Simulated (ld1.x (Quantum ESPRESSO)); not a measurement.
Which change was made? (U, RRKJ)

```json
{
 "Element": "uranium",
 "Generator": "ld1.x (Quantum ESPRESSO) 7.5",
 "Type": "norm-conserving RRKJ (Kleinman–Bylander form)",
 "Functional": "PBE",
 "Relativity": "scalar-relativistic",
 "Frozen core": "[Xe] 4f14 5d10",
 "Valence charge": "14",
 "Reference configuration": "5f3 6s2 6p6 6d1 7s2 7p0",
 "Partial waves": "6s (bound): rc 2.40 bohr; 6p (bound): rc 3.05 bohr; 6d (bound): rc 4.20 bohr; 5f (bound): rc 1.85 bohr",
 "Local potential": "all-electron potential smoothed inside 3.90 bohr (lloc = -1)",
 "Core correction": "none",
 "rho0": "0.01"
}
```

Occupied shells without a wave of their own: 7s. They enter only through the test configuration that unscreens the potential.

Cutoffs, loose and tight: the cutoffs (Ry, on a coarse ladder) from which the occupation-weighted sum of valence levels, in a spherical-Bessel basis at the reference potential, stays within 10 and 1 mRy of its value at 400 Ry. They do not see the model core or the augmentation charge, which bear on the density cutoff. Test errors are all-electron minus pseudo excitation energies from the reference, over the configurations 5f3 6s2 6p6 6d1 7s1 7p0; 5f3 6s2 6p6 6d1 7s0 7p0; 5f3 6s2 6p6 6d0 7s0 7p0; 5f3 6s1 6p6 6d1 7s2 7p0; 5f2 6s2 6p6 6d0 7s0 7p0; 5f3 6s2 6p6 6d0 7s2 7p1; 5f3 6s2 6p6 6d1 7s0 7p1; variants that change the core or the reference have their own tests.

The base gives: outcome: generated, misses its reference levels by 0.77 eV; cutoff, loose: 60 Ry; cutoff, tight: 70 Ry; bound ghosts: none; largest test error (meV): +4442.

Problem. After one change the result is: outcome: generated, misses its reference levels by 2.45 eV; cutoff, loose: 60 Ry; cutoff, tight: 70 Ry; bound ghosts: none; largest test error (meV): no test is counted, since the test run did not reproduce the reference configuration. Which change was it?
A. local potential all-electron potential smoothed inside 3.62 bohr (lloc = -1)
B. local potential all-electron potential smoothed inside 2.28 bohr (lloc = -1)
C. local potential all-electron potential smoothed inside 4.38 bohr (lloc = -1)
D. local potential all-electron potential smoothed inside 4.86 bohr (lloc = -1)
E. local potential all-electron potential smoothed inside 1.74 bohr (lloc = -1)

Solution. D. The others give: local potential all-electron potential smoothed inside 4.38 bohr (lloc = -1) → outcome: generated, misses its reference levels by 2.14 eV; cutoff, loose: 60 Ry; cutoff, tight: 70 Ry; bound ghosts: none; largest test error (meV): no test is counted, since the test run did not reproduce the reference configuration | local potential all-electron potential smoothed inside 2.28 bohr (lloc = -1) → outcome: generated; cutoff, loose: 60 Ry; cutoff, tight: 70 Ry; bound ghosts: none; largest test error (meV): +605 | local potential all-electron potential smoothed inside 1.74 bohr (lloc = -1) → outcome: failed: run_pseudo: Errors in PS-KS equation | local potential all-electron potential smoothed inside 3.62 bohr (lloc = -1) → outcome: generated, misses its reference levels by 0.41 eV; cutoff, loose: 60 Ry; cutoff, tight: 70 Ry; bound ghosts: none; largest test error (meV): +2215.

Cost: 6 timed runs behind this (1 unconverged or failed) lasted 0.49 to 4 s of wall time each (median 2.8 s), on one thread (processor not recorded).
